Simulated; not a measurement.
Input:

Input:
```yaml
crystal:
  periodic: [false, false, false]
  atoms:
    - {symbol: Rb, position_ang: [-0.00000000, -0.00000000, -0.46082120]}
    - {symbol: F, position_ang: [0.00000000, 0.00000000, 1.89448715]}
basis:
  gaussian:
    orbitals: def2-TZVPD
hamiltonian:
  xc: {name: r2SCAN}
total_charge: -1
magnetization: {spin_polarized: true, initial_magnetization: 1}
```

Predict the final energy.

-124.01424 Eh (r2SCAN/def2-TZVPD). The basis has 73 functions.
